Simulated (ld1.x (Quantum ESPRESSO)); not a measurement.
# U (Z = 92) PAW: all-electron and pseudo phase curves

ld1.x (Quantum ESPRESSO) 7.5 input, shortened:

```
&input
   title='U', zed=92., rel=1, dft='PZ', iswitch=3,
   config='[Rn] 5f3 6d1 7s0 7p0'
 /
 &inputp
   pseudotype=3, lpaw=.true., tm=.true., lloc=-1, rcloc=1.00,
   nlcc=.true., new_core_ps=.true., rcore=1.30,
   which_augfun='BESSEL', rmatch_augfun=1.15
 /
8
7S  1  0   0.00   0.00  3.00  3.65  0.0
7S  1  0   0.00   2.90  3.00  3.65  0.0
7P  2  1   0.00   0.00  3.05  3.45  0.0
7P  2  1   0.00   0.50  3.05  3.45  0.0
6D  3  2   1.00   0.00  2.50  3.45  0.0
6D  3  2   0.00  -0.10  2.50  3.45  0.0
5F  4  3   3.00   0.00  1.15  1.30  0.0
5F  4  3   0.00  -0.65  1.15  1.30  0.0
 &test
   configts(1)='5f3 6d1 7s0 7p0'
 /
```

The phase is arctan(r·u′/u) with u = r·R(r), unwrapped; energies in Ry, scanned from -3 to 5 Ry. A pole is an energy at which the radial function vanishes at the test radius. The pseudo phase is shifted by a multiple of π to meet the all-electron one at the reference energy, and phase errors are pseudo minus all-electron; the curves can meet again beyond the range given. Levels narrower than the energy grid can be missing from the lists of poles.

| channel | radius (bohr) | reference energy (Ry) | poles, all-electron | poles, pseudo | unbroken range about the reference energy with phases within 0.05 rad | phase error 1 Ry above the reference energy (rad) |
| --- | --- | --- | --- | --- | --- | --- |
| s | 3.94 | -1.11 | -0.37, 3.86 | -0.37, 4.43 | below 1.5 | -0.001 |
| p | 3.94 | -0.75 | -2.65, 0.66 | 0.66, 3.39 | -2.5 to 2.0 | -0.000 |
| d | 3.94 | -1.06 | -0.80, 2.34 | -0.80, 3.13 | below 0.4 | +0.000 |
| f | 3.94 | -1.22 | -1.20, 1.18, 4.86 | -1.20, 1.18, 4.83 | the whole range | -0.000 |

Note: ghost states, extra bound levels that the all-electron valence spectrum of the same l lacks: p at -224.3 eV, p at -41.9 eV (s, d not tested). A true bound ghost makes a file unfit for plane-wave use. Its overlap operator is not positive definite in a basis up to 400 Ry (lowest eigenvalue s -0.49, d -0.46), so the file is unfit for use: the generalised eigenproblem breaks down once the basis is large enough, and its test numbers describe a broken file.

Phases in the f channel:

```
E (Ry)  all-electron  pseudo
 -3.00         1.410   1.410
 -2.52         1.392   1.392
 -2.04         1.364   1.364
 -1.56         1.310   1.310
 -1.08        -1.787  -1.787
 -0.60        -1.976  -1.976
 -0.12        -2.611  -2.612
  0.36        -4.300  -4.300
  0.84        -4.622  -4.623
  1.32        -4.740  -4.741
  1.80        -4.836  -4.837
  2.28        -4.998  -5.001
  2.76        -5.934  -5.974
  3.24        -7.511  -7.519
  3.72        -7.718  -7.721
  4.20        -7.794  -7.796
  4.68        -7.840  -7.842
```

The phases are scanned on a grid, which can step over a narrow ghost, so a range of agreement may be shorter than given.

Time and hardware: the run behind this needed 1.1 s (wall time) on one thread (processor not recorded).
